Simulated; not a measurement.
C2H3NSi, SMILES `[C-]#[N+][Si]C` (excited triplet) (charge 0, multiplicity 3). This triplet is an excited state, 1.53 eV above the relaxed singlet at the level frozen-core CCSD(T)/cc-pVTZ // B3LYP-D3(BJ)/def2-TZVP.

Cartesian coordinates (Å):
SMILES: [C-]#[N+][Si]C
```xyz
7

C      2.9716     0.4231     0.1308
N      1.9264    -0.1166     0.2247
Si     0.4514    -0.9922     0.3887
C     -1.1132     0.0272     0.0677
H     -1.1620     0.8478     0.7845
H     -1.9900    -0.6080     0.1855
H     -1.0843     0.4187    -0.9500
```
Charge 0, spin multiplicity 3.

Frozen-core energies in 6-31g from the program at a geometry from B3LYP-D3(BJ)/def2-TZVP; the HF reference has <S^2> = 2.02 and the T1 diagnostic is 0.019.

```tsv
level	energy (Ha)	difference from CCSDT(Q) (mHa)
HF	-420.69351	342.01
MP2	-420.99585	39.66
CCSD	-421.02197	13.54
CCSD(T)	-421.03364	1.88
CCSDT	-421.03463	0.89
CCSDT(Q)	-421.03551	0.00
```
